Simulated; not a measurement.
Input (CCSD(T)/6-31G):

Input:
```yaml
crystal:
  periodic: [false, false, false]
  atoms:
    - {symbol: Sc, position_ang: [0.43927045, 0.01866351, -0.05521046]}
    - {symbol: F, position_ang: [-0.67931969, 1.11072508, -0.88016194]}
    - {symbol: F, position_ang: [-0.34564468, -1.15427328, 1.00898635]}
basis:
  gaussian:
    orbitals: 6-31G
total_charge: 1
magnetization: {spin_polarized: false}
correlation: {method: ccsd_t, electrons: outside_noble_gas}
```

Output:

```
Functional definition: HF
integrals: 0.02 GiB planned
552 factors; integrals over basis functions are off by at most 2.1e-4 eV
mean field: 0.12 GiB planned
mean field evaluation 1: about -26068.5614 eV, gradient 8.4e1 eV
mean field evaluation 2: about -26068.6611 eV, gradient 8.3e1 eV
mean field evaluation 4: about -26080.5751 eV, gradient 3.4e0 eV
mean field evaluation 8: about -26080.6972 eV, gradient 2.0e-1 eV
mean field evaluation 16: about -26069.6054 eV, gradient 8.5e1 eV
mean field -26080.69739073 eV, -958.4479509778 hartree, gradient 2.7e-6 eV, S^2 0.000000; 0 other end points of the search recorded, 0 dependent functions left out
11 core orbitals not correlated
reference -26080.69739073 eV, -958.4479509778 hartree; 8, 8 occupied and 28, 28 virtual orbitals, 552 factors
second order -8.41218770 eV of doubles, -0.00000000 eV of singles
coupled cluster: 0.07 GiB planned
cycle   1  -7.50256076 eV  change    9.1e-1 eV  update   1.7e-1
cycle   2  -8.00350264 eV  change   -5.0e-1 eV  update   8.1e-2
cycle   3  -8.05826982 eV  change   -5.5e-2 eV  update   3.0e-2
cycle   4  -8.06011754 eV  change   -1.8e-3 eV  update   6.0e-3
cycle   5  -8.05618957 eV  change    3.9e-3 eV  update   1.9e-3
cycle   6  -8.05578643 eV  change    4.0e-4 eV  update   7.9e-4
cycle   7  -8.05604785 eV  change   -2.6e-4 eV  update   3.2e-4
cycle   8  -8.05602983 eV  change    1.8e-5 eV  update   8.6e-5
cycle   9  -8.05603132 eV  change   -1.5e-6 eV  update   3.6e-5
cycle  10  -8.05605308 eV  change   -2.2e-5 eV  update   1.2e-5
cycle  11  -8.05604736 eV  change    5.7e-6 eV  update   5.3e-6
perturbative correction -0.31572141 eV, -0.0116025476 hartree
Total energy: -26089.06915950 eV, -958.7556078052 hartree
```
